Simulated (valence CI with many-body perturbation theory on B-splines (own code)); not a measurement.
## Fm¹⁷⁺: electric-dipole lines

Computed by configuration interaction combined with many-body perturbation theory (CI+MBPT): five valence electrons over a frozen Dirac-Fock core [Xe] 4f14 5d10, radial functions for each j: 7 s, 7 p, 7 d, 7 f, 4 g, 2 h, with the one-electron correlation potential Σ1 (screened to all orders), the two-electron term Σ2, the three-electron term Σ3, Breit, model QED; selected single and double excitations, second order for the rest, scaled by the run's own slope (own B-spline code, finite nucleus).

No measured spectrum was set against this ion. As an estimate, terms of the open shell hold to a few per cent of their energy, and close levels can change places; configurations with another count of f electrons can be misplaced by thousands of cm⁻¹. Among the levels kept, up to 1500 cm⁻¹ of a level comes from second order outside the variational space, and about a tenth of that is noise between levels of different J, which matters for small intervals.

Lines 51 to 100 of 519 in falling wavelength, among levels below 37.285 eV, chosen from the strongest by gf and those to the six lowest levels. Wavelengths and rates use the calculated energies, so an error of 2000 cm⁻¹ moves a line at 451.3 Å by 0.9 % and its rate by three times that or more. Electric multipoles are in the length gauge, E1 and E2 with the static RPA response of the core. Weak lines are less certain than strong ones. Lines between different terms over intervals too small for the method are left out, as are lines whose strength nearly cancels. Where a level lies close to another of its J and parity, the split of strength between their lines is uncertain. The highest levels of a list are the least certain.

Levels are named by their leading jj configuration (3d3/2^4 stands for four electrons in 3d with j = 3/2), which in mixed levels can hold well under half, so a name can repeat and another be missing. Letters in brackets count levels of one name in rising energy.

| λ vac (Å) | Upper | Lower | A (s⁻¹) | log gf | Branch % |
| --- | --- | --- | --- | --- | --- |
| 451.3 | (5f5/2^2 5f7/2 6s 6p1/2) J=13/2 [b] | (5f5/2^2 5f7/2 6s^2) J=15/2 | 6.87e+07 | -1.53 | 5.0 |
| 450.7 | (5f5/2^2 5f7/2 6s 6p1/2) J=11/2 [d] | (5f5/2 5f7/2 6s^2 6p1/2) J=9/2 [a] | 1.09e+08 | -1.40 | 7.0 |
| 450.1 | (5f5/2^2 5f7/2 6s 6p1/2) J=3/2 [a] | (5f5/2^2 5f7/2 6s^2) J=5/2 [a] | 1.48e+08 | -1.75 | 38.2 |
| 450.0 | (5f5/2^3 5f7/2 6s) J=9/2 [c] | (5f5/2^2 5f7/2 6s^2) J=7/2 [a] | 7.11e+07 | -1.67 | 26.8 |
| 449.5 | (5f5/2^4 6s) J=9/2 | (5f5/2^3 6s^2) J=9/2 | 1.91e+07 | -2.24 | 38.6 |
| 449.3 | (5f5/2^3 6s 6p1/2) J=5/2 [a] | (5f5/2^3 6s^2) J=5/2 | 1.65e+08 | -1.52 | 50.7 |
| 448.9 | (5f5/2 5f7/2^2 6s 6p1/2) J=15/2 [b] | (5f5/2 5f7/2^2 6s^2) J=13/2 [b] | 4.11e+07 | -1.70 | 2.1 |
| 448.7 | (5f5/2^3 5f7/2 6s) J=9/2 [d] | (5f5/2^2 5f7/2 6s^2) J=11/2 [b] | 1.30e+08 | -1.41 | 15.9 |
| 448.7 | (5f5/2 5f7/2^2 6s 6p1/2) J=11/2 [b] | (5f5/2 5f7/2 6s^2 6p1/2) J=13/2 | 5.68e+07 | -1.69 | 3.7 |
| 448.4 | (5f5/2^2 5f7/2 6s 6p1/2) J=7/2 [a] | (5f5/2^2 5f7/2 6s^2) J=5/2 [a] | 1.30e+08 | -1.50 | 26.5 |
| 448.3 | (5f5/2 5f7/2^2 6s 6p1/2) J=7/2 | (5f5/2 5f7/2^2 6s^2) J=7/2 [b] | 1.24e+08 | -1.52 | 8.3 |
| 448.0 | (5f5/2^2 5f7/2 6s 6p1/2) J=5/2 [c] | (5f5/2^2 5f7/2 6s^2) J=7/2 [b] | 3.14e+08 | -1.25 | 14.5 |
| 447.6 | (5f5/2^2 5f7/2^2 6s) J=9/2 [e] | (5f5/2 5f7/2 6s^2 6p1/2) J=7/2 [b] | 1.72e+08 | -1.29 | 16.6 |
| 447.5 | (5f5/2^2 5f7/2 6s 6p1/2) J=7/2 [d] | (5f5/2^2 5f7/2 6s^2) J=7/2 [b] | 3.07e+08 | -1.13 | 22.6 |
| 447.3 | (5f5/2^2 5f7/2^2 6s) J=17/2 [b] | (5f5/2 5f7/2^2 6s^2) J=15/2 | 9.14e+07 | -1.31 | 23.3 |
| 447.2 | (5f5/2^2 5f7/2^2 6s) J=11/2 [d] | (5f5/2 5f7/2^2 6s^2) J=9/2 [a] | 1.59e+08 | -1.24 | 55.7 |
| 446.3 | (5f5/2^2 5f7/2 6s 6p1/2) J=5/2 [c] | (5f5/2^2 6s^2 6p1/2) J=3/2 | 1.39e+08 | -1.60 | 6.4 |
| 446.2 | (5f5/2^2 5f7/2 6s 6p1/2) J=3/2 [f] | (5f5/2 5f7/2 6s^2 6p1/2) J=1/2 | 1.74e+08 | -1.68 | 6.3 |
| 446.2 | (5f5/2 5f7/2^2 6s 6p1/2) J=11/2 [a] | (5f5/2 5f7/2 6s^2 6p1/2) J=9/2 [b] | 1.78e+08 | -1.20 | 15.9 |
| 445.8 | (5f5/2^3 6s 6p1/2) J=3/2 [a] | (5f5/2^3 6s^2) J=5/2 | 4.87e+07 | -2.24 | 40.4 |
| 445.4 | (5f5/2^2 5f7/2 6s 6p1/2) J=9/2 [f] | (5f5/2 5f7/2^2 6s^2) J=7/2 [a] | 1.20e+08 | -1.45 | 5.5 |
| 445.4 | (5f5/2^3 6s 6p1/2) J=3/2 [b] | (5f5/2^2 5f7/2 6s^2) J=5/2 [a] | 2.48e+08 | -1.53 | 15.2 |
| 445.2 | (5f5/2^2 5f7/2^2 6s) J=11/2 [h] | (5f5/2 5f7/2^2 6s^2) J=9/2 [b] | 9.81e+07 | -1.46 | 6.1 |
| 445.0 | (5f5/2 5f7/2^2 6s 6p1/2) J=11/2 [d] | (5f7/2^2 6s^2 6p1/2) J=11/2 [a] | 1.45e+08 | -1.29 | 7.9 |
| 444.7 | (5f5/2^3 6s 6p1/2) J=9/2 [b] | (5f5/2^2 6s^2 6p1/2) J=9/2 | 7.03e+07 | -1.68 | 3.7 |
| 444.5 | (5f5/2^2 5f7/2 6s 6p1/2) J=7/2 [g] | (5f5/2 5f7/2 6s^2 6p1/2) J=7/2 [b] | 1.19e+08 | -1.55 | 6.3 |
| 444.5 | (5f5/2^2 5f7/2^2 6s) J=9/2 [e] | (5f5/2 5f7/2 6s^2 6p1/2) J=9/2 [c] | 5.88e+07 | -1.76 | 5.7 |
| 444.4 | (5f5/2^2 5f7/2 6s 6p1/2) J=7/2 [b] | (5f5/2^2 5f7/2 6s^2) J=5/2 [a] | 9.28e+07 | -1.66 | 12.9 |
| 443.7 | (5f5/2^2 5f7/2 6s 6p1/2) J=11/2 [f] | (5f5/2 5f7/2^2 6s^2) J=11/2 [a] | 6.37e+07 | -1.65 | 5.5 |
| 443.6 | (5f5/2^2 5f7/2 6s 6p1/2) J=7/2 [a] | (5f5/2^2 5f7/2 6s^2) J=9/2 | 3.96e+07 | -2.03 | 8.1 |
| 443.0 | (5f5/2^2 5f7/2^2 6s) J=7/2 [d] | (5f5/2 5f7/2^2 6s^2) J=7/2 [a] | 8.25e+07 | -1.71 | 6.1 |
| 443.0 | (5f5/2^3 5f7/2 6s) J=15/2 [c] | (5f5/2^2 5f7/2 6s^2) J=15/2 | 5.92e+07 | -1.55 | 51.8 |
| 442.9 | (5f5/2^3 6s 6p1/2) J=9/2 [b] | (5f5/2^2 5f7/2 6s^2) J=11/2 [a] | 4.51e+08 | -0.88 | 23.8 |
| 442.8 | (5f5/2^2 5f7/2^2 6s) J=17/2 [a] | (5f5/2^2 5f7/2 6s^2) J=15/2 | 1.40e+08 | -1.13 | 75.1 |
| 442.3 | (5f5/2^3 5f7/2 6s) J=15/2 [b] | (5f5/2^2 5f7/2 6s^2) J=13/2 | 1.24e+08 | -1.23 | 67.0 |
| 442.3 | (5f5/2^2 5f7/2 6s 6p1/2) J=7/2 [e] | (5f5/2^2 5f7/2 6s^2) J=5/2 [b] | 2.90e+08 | -1.17 | 25.1 |
| 441.9 | (5f5/2^2 5f7/2^2 6s) J=9/2 [a] | (5f5/2^2 5f7/2 6s^2) J=7/2 [b] | 4.13e+08 | -0.92 | 56.4 |
| 441.3 | (5f5/2^2 5f7/2^2 6s) J=9/2 [j] | (5f5/2 5f7/2^2 6s^2) J=9/2 [b] | 3.53e+08 | -0.99 | 47.4 |
| 441.3 | (5f5/2^2 5f7/2^2 6s) J=13/2 [g] | (5f7/2^2 6s^2 6p1/2) J=11/2 [a] | 6.84e+07 | -1.55 | 10.9 |
| 441.2 | (5f5/2^3 5f7/2 6s) J=3/2 [a] | (5f5/2^3 6s^2) J=3/2 | 4.40e+07 | -2.29 | 31.6 |
| 440.8 | (5f5/2^2 5f7/2 6s 6p1/2) J=11/2 [e] | (5f5/2 5f7/2^2 6s^2) J=9/2 [a] | 4.99e+07 | -1.76 | 2.7 |
| 440.8 | (5f5/2^2 5f7/2 6s 6p1/2) J=9/2 [h] | (5f5/2 5f7/2^2 6s^2) J=11/2 [b] | 1.08e+08 | -1.50 | 5.6 |
| 440.3 | (5f5/2^2 5f7/2 6s 6p1/2) J=5/2 [b] | (5f5/2^2 6s^2 6p1/2) J=5/2 | 1.27e+08 | -1.65 | 12.3 |
| 439.7 | (5f5/2^2 6s 6p1/2^2) J=9/2 | (5f5/2 5f7/2 6s^2 6p1/2) J=11/2 | 7.29e+07 | -1.68 | 2.7 |
| 439.7 | (5f5/2^2 5f7/2 6s 6p1/2) J=7/2 [b] | (5f5/2^2 5f7/2 6s^2) J=9/2 | 3.16e+08 | -1.14 | 43.8 |
| 439.7 | (5f5/2^2 5f7/2 6s 6p1/2) J=9/2 [g] | (5f5/2 5f7/2 6s^2 6p1/2) J=9/2 [c] | 9.93e+07 | -1.54 | 6.8 |
| 439.1 | (5f5/2^3 5f7/2 6s) J=3/2 [b] | (5f5/2^2 5f7/2 6s^2) J=3/2 [a] | 1.91e+08 | -1.66 | 15.9 |
| 439.1 | (5f5/2^2 5f7/2 6s 6p1/2) J=11/2 [b] | (5f5/2^2 5f7/2 6s^2) J=11/2 [a] | 7.98e+07 | -1.56 | 5.0 |
| 438.0 | (5f5/2^3 5f7/2 6s) J=9/2 [c] | (5f5/2^2 5f7/2 6s^2) J=9/2 | 1.98e+07 | -2.25 | 7.5 |
| 437.4 | (5f5/2^2 5f7/2 6s 6p1/2) J=13/2 [a] | (5f5/2^2 5f7/2 6s^2) J=11/2 [a] | 1.01e+09 | -0.39 | 95.3 |

How does gf follow from A for the line at 449.5 Å?

gf = 1.4992 × (2J+1)_upper × A / σ², with σ = 222483 cm⁻¹ and 2J+1 = 10: gf = 0.00577.

Timing: the run behind this took 23 min of wall time on one thread of Intel Xeon at 2.3 GHz. The host was shared, so the time is rough.
